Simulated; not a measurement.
Ni(tmeda)(SMe)2 (C₈H₂₂N₂NiS₂). Total charge 0; triplet. Geometry PBE-D4/def2-SVP; atoms count from 1.

```xyz
35

Ni    0.431    0.302    0.414
N    -1.055    0.802   -1.196
C    -2.213    1.389   -0.508
C    -0.475    1.779   -2.128
C    -1.396   -0.447   -1.890
C    -1.530   -1.600   -0.907
N    -0.308   -1.756   -0.106
C     0.776   -2.395   -0.863
C    -0.579   -2.516    1.122
H    -3.023    1.663   -1.228
H    -1.884    2.300    0.030
H    -2.626    0.682    0.236
H    -1.203    2.069   -2.924
H     0.426    1.349   -2.606
H    -0.168    2.673   -1.550
H    -0.586   -0.662   -2.616
H    -2.335   -0.345   -2.488
H    -1.787   -2.541   -1.455
H    -2.369   -1.406   -0.210
H     0.500   -3.430   -1.183
H     1.678   -2.444   -0.223
H     1.026   -1.802   -1.764
H    -0.922   -3.555    0.895
H     0.348   -2.546    1.727
H    -1.362   -2.003    1.713
S     2.097   -0.564    1.595
C     1.876    0.174    3.252
H     1.650    1.258    3.155
H     2.795    0.022    3.854
H     1.025   -0.300    3.782
S     0.587    2.443    0.974
C     2.372    2.799    0.805
H     2.965    1.972    1.252
H     2.609    3.760    1.304
H     2.657    2.875   -0.264
```

Single mean-field runs in def2-TZVP are fitted with def2-universal-jkfit. At PBE0-D4/def2-TZVP a singlet of charge 0 lies 0.43 eV below the triplet, each at its own geometry.

**Question.** Estimate the Mulliken populations of the heavy atoms from the PBE0/def2-TZVP orbitals of the program.

**Answer.** 
| atom | charge (e) | spin (α − β) | d electrons |
| --- | --- | --- | --- |
| Ni1 | 0.36 | 1.41 | 8.53 |
| N2 | -0.15 | 0.03 | – |
| C3 | -0.30 | 0.00 | – |
| C4 | -0.28 | 0.00 | – |
| C5 | -0.19 | 0.00 | – |
| C6 | -0.19 | 0.00 | – |
| N7 | -0.14 | 0.03 | – |
| C8 | -0.30 | 0.00 | – |
| C9 | -0.28 | 0.00 | – |
| S26 | -0.41 | 0.29 | – |
| C27 | -0.34 | -0.01 | – |
| S31 | -0.43 | 0.24 | – |
| C32 | -0.34 | -0.01 | – |
Mulliken values depend strongly on the basis.

**Question.** Where does the spin sit?

**Answer.** Summed by element: Ni 1.41, N 0.06, C -0.02, H 0.03, S 0.53, of 2 unpaired in all. Largest on single atoms: Ni1 1.41, S26 0.29, S31 0.24.

**Question.** And the Mayer bond orders between heavy atoms (over 0.3)?

**Answer.** Ni1–N2 0.31 (2.25 Å); Ni1–N7 0.31 (2.25 Å); Ni1–S26 0.98 (2.22 Å); Ni1–S31 0.92 (2.22 Å); N2–C3 0.92 (1.47 Å); N2–C4 0.94 (1.47 Å); N2–C5 0.96 (1.47 Å); C5–C6 1.00 (1.52 Å); C6–N7 0.96 (1.47 Å); N7–C8 0.92 (1.47 Å); N7–C9 0.94 (1.47 Å); S26–C27 1.02 (1.83 Å); S31–C32 1.03 (1.83 Å).
